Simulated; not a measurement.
`[AlH2][CH2][SiH2]CCl` + H₂O → `[OH][AlH2]` + `C[SiH2]CCl` at 600 K and 1 bar (formal hydrolysis of the Al–C bond).

Gas-phase electronic energies from the program, PBE0-D4/def2-TZVP geometries. CCSD(T)/CBS adds triple-zeta CCSD(T) − MP2 to the extrapolated MP2 energy (def2 sets, frozen cores). This one scheme is used for every species. One conformer a species, not always the lowest.

```
               species  CCSD(T)/CBS energy (Eh)  H − E (kJ/mol)  S (J/(mol·K))
`[AlH2][CH2][SiH2]CCl`              -1071.79074           301.8          517.8
                   H₂O                -76.37941            76.8          212.8
          `[OH][AlH2]`               -319.03157           103.2          300.4
          `C[SiH2]CCl`               -829.18668           274.8          424.6
```

H − E and S are ideal-gas, rigid-rotor, harmonic terms from PBE0-D4/def2-TZVP, for one conformer and one mirror image of each species. 1 Eh = 2625.50 kJ/mol, R = 8.31446 J/(mol·K).

Q: By hand: ΔE, ΔH, ΔS and ΔG.

A: ΔE = (-319.03157) + (-829.18668) − (-1071.79074) − (-76.37941) = -0.04810 Eh = -126.3 kJ/mol. Δ(H − E) = 103.2 + 274.8 − 301.8 − 76.8 = -0.6, so ΔH = -126.9 kJ/mol. ΔS = 300.4 + 424.6 − 517.8 − 212.8 = -5.6 J/(mol·K). ΔG = -126.9 − 600 × (-5.6)/1000 = -123.5 kJ/mol.

Q: By hand: the equilibrium constant, and the temperature at which ΔG would vanish if ΔH and ΔS stayed fixed.

A: log₁₀ K = −ΔG/(RT ln 10) = 10.8. ΔG = 0 at ΔH/ΔS = 22661 K, far beyond where these terms or the molecules hold.

The number of gas molecules stays the same, so ΔS is small and ΔH decides. A doubt of 5 kJ/mol in ΔE shifts log₁₀ K by 0.4 here. Other conformers and mirror images would add mixing entropy, several J/(mol·K) or more a flexible species. Modes under 60 cm⁻¹, often nearly free rotors, make the harmonic entropy too high. These are equilibria of isolated gas molecules and say nothing of rates. Largest T1 diagnostic: 0.012 (customary marks: 0.02 for closed shells, 0.045 for open ones).

Wall times of runs on species here (3 to 13 atoms): PBE0-D4/def2-TZVP relaxation (4 runs), 0.8 s to 2.6 min each; PBE0-D4/def2-TZVP vibrational analysis (4 runs), 0.8 s to 8.9 min each. They ran on 2 to 4 threads of AMD EPYC 7571 or Arm Neoverse V2 (where recorded). Some hosts were shared, so the times are rough. The program was a development build.
